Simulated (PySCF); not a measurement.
## ¹⁹F chemical shifts

PySCF 2.14 calculation with shieldings: GIAO PBE0/pcSseg-1 and structure optimised with GFN2-xTB; non-relativistic, rapidly exchanging positions averaged, single conformer, gas phase.

Shieldings were converted by a linear fit to measured shifts: ¹⁹F: δ = 146.13 − 0.903σ +14.6 on sp3 carbon (rms 6.0 ppm, 223 shifts, 7.0 ppm with the 5 outliers that the fit left out vs CFCl3, solution or neat liquid). Occasional misses reach two or three times the rms, and more in compound classes unlike the fitted ones.

(1) Give the ¹⁹F shifts of `C#C[C@@H]1[SiH2]/C(=C/C)[C@H]1F`, `C[C@@H](F)[C@H]1CC[Si@H]1P`, `C/C=C\C1=C(F)C=C[SiH2]1`.

(2) Match the shifts -115.1, -177.9, -204.3, -214.1, -227.9, -274.4 ppm to `CC#C[C@@H]1[SiH2]C=C[C@@H]1F`, `FC[C@@H](Cl)[C@H](Cl)[C@@H]1C[SiH2]1`, `C[SiH2][Si@@H](C)[SiH2][C@@H](F)C=O`, `C[SiH](C)[SiH2][C@@H](F)[SiH2]C=O`, `C=C(F)C(=C)C#CC[SiH3]`, `C=CC#C[C@@]1([SiH3])C[C@H]1F`.

Answers

(1) 
| compound | environment | δ (ppm) |
| --- | --- | --- |
| C#C[C@@H]1[SiH2]/C(=C/C)[C@H]1F | fluorine on an sp3 carbon | -144.9 |
| C[C@@H](F)[C@H]1CC[Si@H]1P | fluorine on an sp3 carbon | -167.1 |
| C/C=C\C1=C(F)C=C[SiH2]1 | vinylic fluorine | -97.9 |

(2) -115.1: C=C(F)C(=C)C#CC[SiH3] (vinylic fluorine); -177.9: CC#C[C@@H]1[SiH2]C=C[C@@H]1F (fluorine on an sp3 carbon); -204.3: C=CC#C[C@@]1([SiH3])C[C@H]1F (fluorine on an sp3 carbon); -214.1: FC[C@@H](Cl)[C@H](Cl)[C@@H]1C[SiH2]1 (fluorine on an sp3 carbon); -227.9: C[SiH2][Si@@H](C)[SiH2][C@@H](F)C=O (fluorine on an sp3 carbon); -274.4: C[SiH](C)[SiH2][C@@H](F)[SiH2]C=O (fluorine on an sp3 carbon).

Timing: 9 timed runs behind this (PBE0/pcSseg-1 NMR shielding; inputs of 18 to 22 atoms) took 41 s to 2.2 min of wall time each (median 72 s), on one thread of various Arm Neoverse processors. The hosts were shared with other jobs.
